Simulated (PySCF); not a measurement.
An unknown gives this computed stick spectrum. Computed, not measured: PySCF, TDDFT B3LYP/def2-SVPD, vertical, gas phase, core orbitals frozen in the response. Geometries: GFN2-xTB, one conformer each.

```tsv
state	λ (nm)	f
S1	453.5	0.0019
S2	341.1	0.0077
S3	258.1	0.0050
S4	243.0	0.0003
S5	236.7	0.045
S6	230.7	0.015
S7	225.7	0.026
S8	217.7	0.0072
```

Triplets computed (Tamm–Dancoff): 2.17, 3.08, 4.45 eV.

Orbital energies (eV): HOMO-3 -9.11, HOMO-2 -8.74, HOMO-1 -8.61, HOMO -6.90, LUMO -2.69, LUMO+1 -1.82, LUMO+2 -0.90.

Question: Which candidate is it? All have the formula C4H4O2Si.
A. `[SiH](O)(C#CC#C)O`
B. `C#C[SiH2]C(=O)C=O`
C. `[SiH3]c1c(c(=O)c1)=O`
D. `C#C[SiH]1OC=CO1`
E. `C#C[Si](O)(O)C#C`

Answer: B. Its S1, at 2.73 eV, is the lowest among the candidates; the nearest of the others has S1 at 3.00 eV. S1 is HOMO→LUMO (97%). Löwdin shares by element: HOMO oxygen 53%, carbon 24% or more (atoms not listed hold the other 22%); LUMO carbon 48% or more, oxygen 37%. At the same level the other candidates give, for their lowest levels:
- `C#C[SiH]1OC=CO1`: 301 nm (f 0.000); 270 nm (f 0.003); 213 nm (f 0.014); 210 nm (f 0.001); 200 nm (f 0.003); T1 3.97 eV; HOMO -6.07, LUMO -1.06 eV
- `C#CC#C[SiH](O)O`: 278 nm (f 0.000); 269 nm (f 0.000); 268 nm (f 0.000); 189 nm (f 0.002); 187 nm (f 0.393); T1 3.65 eV; HOMO -7.47, LUMO -1.55 eV
- `O=c1cc([SiH3])c1=O`: 414 nm (f 0.000); 362 nm (f 0.000); 254 nm (f 0.000); 236 nm (f 0.000); 211 nm (f 0.253); T1 2.69 eV; HOMO -7.18, LUMO -2.87 eV
- `C#C[Si](O)(O)C#C`: 216 nm (f 0.000); 208 nm (f 0.000); 205 nm (f 0.000); 202 nm (f 0.000); 197 nm (f 0.002); T1 4.92 eV; HOMO -7.98, LUMO -0.90 eV

The values belong to the conformer `[CH:1]#[C:2][SiH2:3][C:4](=[O:5])[CH:6]=[O:7]`: C2–Si3–C4–O5 125°, Si3–C4–C6–O7 -73°.

Time and hardware: 5 timed runs behind this (TDDFT B3LYP/def2-SVPD; inputs of 11 atoms) took 24 to 51 s of wall time each (median 41 s), on one thread of various AMD EPYC and Arm Neoverse processors. The hosts were shared with other jobs, which can slow a run.
